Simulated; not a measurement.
All-electron atom: Am LXIII in [Ar] 3d10 4s2 4p3.

Method: Dirac Kohn-Sham, PBE, spin-unpolarised, spherical densities, finite nucleus; open shells fill j = l - 1/2 first; Fermi nuclear charge, rms radius 5.9048 fm; computed with a radial shooting solver on a logarithmic mesh with Libxc functionals.

Energy parts (hartree):
| part | energy |
|---|---|
| total | -27236.5576 |
| kinetic | 34650.8282 |
| electron-nucleus | -65995.2166 |
| Hartree | 4464.3526 |
| exchange-correlation | -356.5218 |

Orbitals (lengths in bohr, moments of r in powers of bohr; r(max) is where P^2 peaks):
[
 {"orbital": "1s1/2", "occ.": "2", "eigenvalue (hartree)": "-4736.412", "r(max)": "0.007664", "<r>": "0.01302", "<r^2>": "0.0002391", "small-component weight": "1.37e-01"},
 {"orbital": "2s1/2", "occ.": "2", "eigenvalue (hartree)": "-1007.365", "r(max)": "0.04619", "<r>": "0.05371", "<r^2>": "0.003490", "small-component weight": "3.26e-02"},
 {"orbital": "2p1/2", "occ.": "2", "eigenvalue (hartree)": "-978.8704", "r(max)": "0.03263", "<r>": "0.04326", "<r^2>": "0.002383", "small-component weight": "3.28e-02"},
 {"orbital": "2p3/2", "occ.": "4", "eigenvalue (hartree)": "-813.1567", "r(max)": "0.04193", "<r>": "0.05385", "<r^2>": "0.003533", "small-component weight": "2.74e-02"},
 {"orbital": "3s1/2", "occ.": "2", "eigenvalue (hartree)": "-353.3420", "r(max)": "0.1296", "<r>": "0.1380", "<r^2>": "0.02193", "small-component weight": "1.16e-02"},
 {"orbital": "3p1/2", "occ.": "2", "eigenvalue (hartree)": "-340.5953", "r(max)": "0.1195", "<r>": "0.1291", "<r^2>": "0.01954", "small-component weight": "1.16e-02"},
 {"orbital": "3p3/2", "occ.": "4", "eigenvalue (hartree)": "-300.5551", "r(max)": "0.1373", "<r>": "0.1469", "<r^2>": "0.02506", "small-component weight": "1.01e-02"},
 {"orbital": "3d3/2", "occ.": "4", "eigenvalue (hartree)": "-280.9746", "r(max)": "0.1050", "<r>": "0.1261", "<r^2>": "0.01856", "small-component weight": "9.89e-03"},
 {"orbital": "3d5/2", "occ.": "6", "eigenvalue (hartree)": "-272.8624", "r(max)": "0.1097", "<r>": "0.1313", "<r^2>": "0.02000", "small-component weight": "9.51e-03"},
 {"orbital": "4s1/2", "occ.": "2", "eigenvalue (hartree)": "-172.3768", "r(max)": "0.2727", "<r>": "0.2742", "<r^2>": "0.08489", "small-component weight": "5.32e-03"},
 {"orbital": "4p1/2", "occ.": "2", "eigenvalue (hartree)": "-166.7017", "r(max)": "0.2664", "<r>": "0.2686", "<r^2>": "0.08211", "small-component weight": "5.25e-03"},
 {"orbital": "4p3/2", "occ.": "1", "eigenvalue (hartree)": "-152.8149", "r(max)": "0.2938", "<r>": "0.2938", "<r^2>": "0.09798", "small-component weight": "4.76e-03"},
 {"orbital": "4d3/2", "occ.": "0", "eigenvalue (hartree)": "-144.3522", "r(max)": "0.2755", "<r>": "0.2793", "<r^2>": "0.08948", "small-component weight": "4.58e-03"},
 {"orbital": "4d5/2", "occ.": "0", "eigenvalue (hartree)": "-141.4920", "r(max)": "0.2826", "<r>": "0.2860", "<r^2>": "0.09367", "small-component weight": "4.46e-03"},
 {"orbital": "5s1/2", "occ.": "0", "eigenvalue (hartree)": "-101.8907", "r(max)": "0.4786", "<r>": "0.4597", "<r^2>": "0.2369", "small-component weight": "3.03e-03"}
]

The highest occupied level is 4p3/2 at -4158.3 eV. The electron density at the nucleus is 7.896e+06 e/bohr^3. For comparison, the ionisation energy in NIST's Atomic Spectra Database is 4191 eV (theoretical). In exact Kohn-Sham theory the highest level is minus the ionisation energy; the functional's error, spin-orbit coupling or QED terms that a run lacks, the filling of open shells and the uncertainty of a tabulated value can all part the two.

Beside tabulated values, note that spin-unpolarised runs miss the spin-polarisation part of the exchange energy of open shells.

Timing: the run behind this took 0.09 s (wall time) on one thread (processor not recorded).
